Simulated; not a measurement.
The gradient vanishes at this geometry of Se2F2.

```xyz
4

Se    -0.8750     0.0000    -1.2363
Se    -0.8750     0.0000     1.2363
F      0.8750     0.0000    -1.4018
F      0.8750     0.0000     1.4018
```
Charge 0, spin multiplicity 1.

Problem. Minimum or saddle, according to B3LYP (VWN5)-D3(BJ)/def2-TZVP, restricted as run?

Solution. First-order saddle, 169i cm⁻¹. Vibrational wavenumbers (cm⁻¹): 169i, 151, 205, 259, 659, 680. The lowest imaginary mode moves mainly F4, F3. Stepping along it and relaxing lowers the energy by 25.5 kcal/mol: the network is kept, and the end is a twisted (dihedral 89°) chain F–Se–Se–F, SMILES F[Se][Se]F (that point against this one: Se–Se 2.21 against 2.47 Å; sorted bond angles differing by up to 10°; F–Se–Se–F torsions 89° against 0°), and the point group is then C2 (minimum). The finite-difference Hessian keeps the D3 coordination weights fixed.
